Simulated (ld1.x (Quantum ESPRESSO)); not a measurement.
**Logarithmic derivatives: Pr, TM**

* Element: Pr
* Generator: ld1.x (Quantum ESPRESSO) 7.5
* Type: norm-conserving Troullier–Martins (Kleinman–Bylander form)
* Functional: PBEsol
* Relativity: scalar-relativistic
* Frozen core: [Kr] 4d10
* Valence charge: 13
* Reference configuration: 4f3 5s2 5p6 5d0 6s1.5 6p0 (charge +0.5)
* Partial waves: 5s (bound): rc 2.45 bohr; 5p (bound): rc 2.10 bohr; 5d (bound, empty): rc 4.04 bohr; 4f (bound): rc 1.60 bohr
* Local potential: all-electron potential smoothed inside 2.60 bohr (lloc = -1)
* Core correction: Bessel-smoothed model core inside 1.15 bohr

Occupied shells without a wave of their own: 6s. They enter only through the test configuration that unscreens the potential, and ld1.x also counts them in the model core charge.

The phase is arctan(r·u′/u) with u = r·R(r), unwrapped; energies in Ry, scanned from -5 to 5 Ry. A pole is an energy at which the radial function vanishes at the test radius. The pseudo phase is shifted by a multiple of π to meet the all-electron one at the reference energy, and phase errors are pseudo minus all-electron; the curves can meet again beyond the range given. Levels narrower than the energy grid can be missing from the lists of poles.

```json
{"channel": "s", "radius (bohr)": "4.39", "reference energy (Ry)": "-3.08", "poles, all-electron": "0.22, 3.39", "poles, pseudo": "0.29, 3.57", "unbroken range about the reference energy with phases within 0.05 rad": "below -0.7", "phase error 1 Ry above the reference energy (rad)": "+0.000"}
{"channel": "p", "radius (bohr)": "4.39", "reference energy (Ry)": "-1.78", "poles, all-electron": "-1.77, 0.83, 4.19", "poles, pseudo": "-1.77, 0.99", "unbroken range about the reference energy with phases within 0.05 rad": "below -0.4", "phase error 1 Ry above the reference energy (rad)": "+0.005"}
{"channel": "d", "radius (bohr)": "4.39", "reference energy (Ry)": "-0.34", "poles, all-electron": "-0.16, 2.02", "poles, pseudo": "-0.16, 2.29", "unbroken range about the reference energy with phases within 0.05 rad": "below 0.5", "phase error 1 Ry above the reference energy (rad)": "+0.129"}
{"channel": "f", "radius (bohr)": "4.39", "reference energy (Ry)": "-0.30", "poles, all-electron": "-0.28, 1.36, 3.90", "poles, pseudo": "-0.28, 1.44, 4.37", "unbroken range about the reference energy with phases within 0.05 rad": "below 0.4", "phase error 1 Ry above the reference energy (rad)": "+0.057"}
```

Note: ghost state, extra bound levels that the all-electron valence spectrum of the same l lacks: p at -402.7 eV. A true bound ghost makes a file unfit for plane-wave use. ld1.x takes every shell without a wave as core, so the model core holds the 6s electrons as well and exchange and correlation see them twice. This cancels in the reference configuration, but the file is broken for other ones, and its errors say nothing about a proper core correction.

Phases in the d channel:

| E (Ry) | all-electron | pseudo |
| --- | --- | --- |
| -5.00 | 1.466 | 1.466 |
| -4.48 | 1.460 | 1.460 |
| -3.96 | 1.452 | 1.452 |
| -3.44 | 1.443 | 1.443 |
| -2.92 | 1.431 | 1.431 |
| -2.40 | 1.414 | 1.414 |
| -1.88 | 1.390 | 1.390 |
| -1.36 | 1.349 | 1.349 |
| -0.84 | 1.244 | 1.244 |
| -0.32 | -1.114 | -1.113 |
| 0.20 | -1.837 | -1.831 |
| 0.72 | -2.964 | -2.777 |
| 1.24 | -4.480 | -4.426 |
| 1.76 | -4.665 | -4.631 |
| 2.28 | -4.752 | -4.711 |
| 2.80 | -4.842 | -4.767 |
| 3.32 | -5.085 | -4.828 |
| 3.84 | -7.245 | -4.930 |
| 4.36 | -7.699 | -5.293 |
| 4.88 | -7.791 | -7.197 |

Time and hardware: the calculation behind this took 4.1 s (wall time) on one thread (processor not recorded).
